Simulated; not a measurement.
Relaxation of [MoF5]+ (intended: SMILES [F][Mo+]([F])([F])([F])[F]; every atom displaced at random, sigma 0.20 A). Method: PBE0/def2-TZVP with def2 ECPs, restricted as run.

Input:
```yaml
crystal:
  periodic: [false, false, false]
  atoms:
    - { symbol: Mo, position_ang: [-0.5567, -0.0723, 0.034] }
    - { symbol: F, position_ang: [1.1163, -0.5773, 0.9197] }
    - { symbol: F, position_ang: [-1.1795, 0.8029, -1.1967] }
    - { symbol: F, position_ang: [0.3668, 1.6218, 0.8269] }
    - { symbol: F, position_ang: [1.4327, -0.5613, -1.1767] }
    - { symbol: F, position_ang: [-1.1795, -1.2138, 0.5928] }
basis:
  gaussian: { orbitals: def2-TZVP }
hamiltonian:
  xc: pbe0
total_charge: 1
magnetization:
  spin_polarized: false
relax:
  f_tol: 0.004
  max_steps: 150
  escape_saddle: false
```

Output:

```
[...]
integrals: 0.11 GiB planned
1158 factors; their error is unknown
mean field: 0.93 GiB planned
mean field evaluation 1: about -15386.4202 eV, gradient 1.3e2 eV
mean field evaluation 2: about -14611.7598 eV, gradient 5.5e2 eV
mean field evaluation 4: about -15180.4550 eV, gradient 2.9e2 eV
mean field evaluation 8: about -15416.8697 eV, gradient 1.7e0 eV
mean field evaluation 16: about -15417.0888 eV, gradient 1.3e-5 eV
mean field -15417.08881138 eV, -566.5675637400 hartree, gradient 1.3e-5 eV, S^2 0.000000; 0 other end points of the search recorded, 0 dependent functions left out
the calculation of the forces begins
reference -15417.08884786 eV, -566.5675650808 hartree; 29, 29 occupied and 166, 166 virtual orbitals, 1158 factors
relax step   1: F+E_penalty+E_count = -15417.08881138 eV  Δ(F+E_penalty+E_count) = +0.000e0 eV  max|allowed force component| = 3.112e1 eV/Å  Δτ_max = 0.0000 Å  (85 SCF iters, accepted)
these checks for a lower state are left out or cut short: starts, cluster_reference, orbital_swaps, neighbouring_geometries, increment
integrals: 0.11 GiB planned
1158 factors; their error is unknown
mean field: 0.93 GiB planned
mean field -15424.66584810 eV, -566.8460147038 hartree, gradient 1.6e-5 eV, S^2 0.000000; 0 other end points of the search recorded, 0 dependent functions left out
the calculation of the forces begins
reference -15424.66587979 eV, -566.8460158684 hartree; 29, 29 occupied and 166, 166 virtual orbitals, 1158 factors
relax step   2: F+E_penalty+E_count = -15424.66584810 eV  Δ(F+E_penalty+E_count) = -7.577e0 eV  max|allowed force component| = 1.430e1 eV/Å  Δτ_max = 0.1957 Å  (53 SCF iters, accepted)
these checks for a lower state are left out or cut short: starts, cluster_reference, orbital_swaps, neighbouring_geometries, increment
integrals: 0.11 GiB planned
1158 factors; their error is unknown
mean field: 0.94 GiB planned
mean field evaluation 32: about -15427.5122 eV, gradient 1.1e-3 eV
mean field -15427.51217900 eV, -566.9506154348 hartree, gradient 1.5e-5 eV, S^2 0.000000; 0 other end points of the search recorded, 0 dependent functions left out
the calculation of the forces begins
reference -15427.51220705 eV, -566.9506164656 hartree; 29, 29 occupied and 166, 166 virtual orbitals, 1158 factors
relax step   3: F+E_penalty+E_count = -15427.51217900 eV  Δ(F+E_penalty+E_count) = -2.846e0 eV  max|allowed force component| = 7.830e0 eV/Å  Δτ_max = 0.1999 Å  (47 SCF iters, accepted)
these checks for a lower state are left out or cut short: starts, cluster_reference, orbital_swaps, neighbouring_geometries, increment
integrals: 0.11 GiB planned
1158 factors; their error is unknown
mean field: 0.95 GiB planned
mean field -15428.28986921 eV, -566.9791950230 hartree, gradient 9.3e-6 eV, S^2 0.000000; 0 other end points of the search recorded, 0 dependent functions left out
the calculation of the forces begins
reference -15428.28989497 eV, -566.9791959695 hartree; 29, 29 occupied and 166, 166 virtual orbitals, 1158 factors
relax step   4: F+E_penalty+E_count = -15428.28986921 eV  Δ(F+E_penalty+E_count) = -7.777e-1 eV  max|allowed force component| = 1.163e-1 eV/Å  Δτ_max = 0.1725 Å  (40 SCF iters, accepted)
these checks for a lower state are left out or cut short: starts, cluster_reference, orbital_swaps, neighbouring_geometries, increment
integrals: 0.11 GiB planned
1158 factors; their error is unknown
mean field: 0.95 GiB planned
mean field -15428.29108646 eV, -566.9792397560 hartree, gradient 2.1e-5 eV, S^2 0.000000; 0 other end points of the search recorded, 0 dependent functions left out
the calculation of the forces begins
reference -15428.29111236 eV, -566.9792407079 hartree; 29, 29 occupied and 166, 166 virtual orbitals, 1158 factors
relax step   5: F+E_penalty+E_count = -15428.29108646 eV  Δ(F+E_penalty+E_count) = -1.217e-3 eV  max|allowed force component| = 5.360e-2 eV/Å  Δτ_max = 0.0238 Å  (34 SCF iters, accepted)
these checks for a lower state are left out or cut short: starts, cluster_reference, orbital_swaps, neighbouring_geometries, increment
integrals: 0.11 GiB planned
1158 factors; their error is unknown
mean field: 0.94 GiB planned
mean field -15428.29127530 eV, -566.9792466957 hartree, gradient 1.2e-5 eV, S^2 0.000000; 0 other end points of the search recorded, 0 dependent functions left out
the calculation of the forces begins
reference -15428.29130110 eV, -566.9792476439 hartree; 29, 29 occupied and 166, 166 virtual orbitals, 1158 factors
relax step   6: F+E_penalty+E_count = -15428.29127530 eV  Δ(F+E_penalty+E_count) = -1.888e-4 eV  max|allowed force component| = 8.879e-4 eV/Å  Δτ_max = 0.0040 Å  (36 SCF iters, accepted)
integrals: 0.11 GiB planned
1158 factors; their error is unknown
mean field: 0.94 GiB planned
mean field evaluation 64: about -15407.8194 eV, gradient 1.2e2 eV
mean field -15428.29127530 eV, -566.9792466957 hartree, gradient 1.2e-5 eV, S^2 0.000000; 1 other end points of the search recorded, 0 dependent functions left out
the calculation of the forces begins
reference -15428.29130110 eV, -566.9792476439 hartree; 29, 29 occupied and 166, 166 virtual orbitals, 1158 factors
Total energy: -15428.29130110 eV, -566.9792476439 hartree
Atom 0 at    -0.000077    -0.000030     0.000048 Å, force     0.000830     0.000402    -0.000220 eV/Å
Atom 1 at     1.139831    -0.701156     1.182829 Å, force     0.000199    -0.000352     0.000456 eV/Å
Atom 2 at    -1.139026     0.701563    -1.183368 Å, force    -0.000749    -0.000006    -0.000265 eV/Å
Atom 3 at     0.169831     1.569903     0.767141 Å, force     0.000308     0.000443    -0.000006 eV/Å
Atom 4 at     1.076145    -0.459314    -1.308713 Å, force     0.000299     0.000163    -0.000126 eV/Å
Atom 5 at    -1.246604    -1.110966     0.542062 Å, force    -0.000888    -0.000650     0.000161 eV/Å
Dipole moment:    -0.000300    -0.000117     0.000159 e Å
```

Vibrations at the relaxed geometry, end of the output:

```
mean field -15428.29128131 eV, -566.9792469167 hartree, gradient 1.9e-6 eV, S^2 0.000000; 0 other end points of the search recorded, 0 dependent functions left out
the calculation of the forces begins
reference -15428.29130710 eV, -566.9792478645 hartree; 29, 29 occupied and 166, 166 virtual orbitals, 1158 factors
Total energy: -15428.29132757 eV, -566.9792486166 hartree
Atom 0 at    -0.000077    -0.000030     0.000048 Å, force     0.001065     0.000246    -0.000132 eV/Å
Atom 1 at     1.139831    -0.701156     1.182829 Å, force     0.000055    -0.000187     0.000425 eV/Å
Atom 2 at    -1.139026     0.701563    -1.183368 Å, force    -0.000669     0.000150    -0.000077 eV/Å
Atom 3 at     0.169831     1.569903     0.767141 Å, force     0.000199     0.000439    -0.000120 eV/Å
Atom 4 at     1.076145    -0.459314    -1.308713 Å, force     0.000266     0.000087    -0.000218 eV/Å
Atom 5 at    -1.246604    -1.110966     0.542062 Å, force    -0.000916    -0.000735     0.000122 eV/Å
Dipole moment:    -0.000299    -0.000121     0.000159 e Å
Vibrations: 97.08 97.59 240.70 240.73 289.67 327.06 327.31 732.75 820.10 825.11 852.16 852.24 cm⁻¹, zero-point energy 0.353510 eV
```

Outcome: the intended bonds are there; minimum. Bonds are judged by distance (1.2 times the sum of covalent radii, 1.32 for bridging hydrogen, 1.5 where pieces are held stiffly; atoms across a flat four-ring of two O, N, S or halogen bridges, and doubly bridged s-block atoms, are not joined).
